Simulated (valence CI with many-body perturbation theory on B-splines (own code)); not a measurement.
Values are calculated unless marked as measured or tabulated.
**Sensitivity of CI+MBPT for Bh44+**

Level of theory: configuration interaction combined with many-body perturbation theory (CI+MBPT): three valence electrons over a frozen Dirac-Fock core [Kr] 4d10 4f14, radial functions for each j: 6 s, 6 p, 5 d, 3 f, 1 g, with the one-electron correlation potential Σ1, the two-electron term Σ2, the three-electron term Σ3, Breit, model QED; selected CI, second order for the rest, scaled by the run's own slope (own B-spline code, finite nucleus).

No measured spectrum was set against this ion. As an estimate, large intervals hold to a few tenths of a per cent, small ones and those within an open d or f shell to about a per cent. The list stops below the first excitations out of the core. The start configuration was taken from a lighter ion of the sequence.

The reference run has the lowest level (5s^2 5p1/2) J=1/2 and an ionisation energy of 1937.54 eV. Its largest variational space holds 1663 state functions.

Levels are named by their leading jj configuration (3d3/2^4 stands for four electrons in 3d with j = 3/2), which in mixed levels can hold well under half, so a name can repeat and another be missing. Letters in brackets count levels of one name in rising energy.

Changed runs:
A. size limit of the variational space 10000 → 3000
B. logarithmic knot step 0.27 → 0.33
C. size limit of the variational space 10000 → 3000; second order for the rest on → off
D. Davidson iteration limit 60 → 3 (bad on purpose)

Excitation energies of the reference run in cm⁻¹, and shifts in cm⁻¹:

| Level | Reference | A | B | C | D |
| --- | --- | --- | --- | --- | --- |
| (5s 5p1/2^2) J=1/2 | 817211 | 0 | -16 | 0 | 0 |
| (5s^2 5p3/2) J=3/2 | 1618110 | 0 | -8.8 | +0.2 | 0 |
| (5s 5p1/2 5p3/2) J=3/2 [a] | 2342650 | 0 | -25 | +0.1 | 0 |
| (5s 5p1/2 5p3/2) J=5/2 | 2400850 | 0 | -25 | +0.4 | 0 |
| (5s 5p1/2 5p3/2) J=3/2 [b] | 2471480 | 0 | -25 | +0.6 | 0 |
| (5s 5p1/2 5p3/2) J=1/2 | 2476760 | 0 | -25 | +0.6 | 0 |
| Ionisation energy (eV) | 1937.54 | 0 | -0.0059 | -3e-05 | 0 |

No effect on these energies: A.

Run D: The Davidson iterations stopped at their limit.

Time and hardware: 5 timed runs behind this (1 unconverged or failed) lasted 55 to 70 s of wall time each (median 66 s), on one thread of Arm Neoverse V1. The hosts were shared with other jobs.
